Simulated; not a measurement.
Task: The thorium ion Th6+ is in [Hg] 6p4. Method: scalar-relativistic Kohn-Sham, PBEsol, spin-polarised, spherical densities, finite nucleus; Fermi nuclear charge, rms radius of each element as measured or else 0.836 A^(1/3) + 0.57 fm; computed with a radial shooting solver on a logarithmic mesh with Libxc functionals. Open shells are filled with parallel spins first. One electron is removed from 6s, 6p, 5d, 5p in turn, with full relaxation. Which removal costs least, and what does each cost?

Result: 6p 84.475 eV; 6s 110.59 eV; 5d 162.67 eV; 5p 263.91 eV. The 6p electron leaves first.

Time and hardware: 5 timed runs behind this took 0.23 to 0.24 s of wall time each (median 0.23 s), on one thread (processor not recorded).
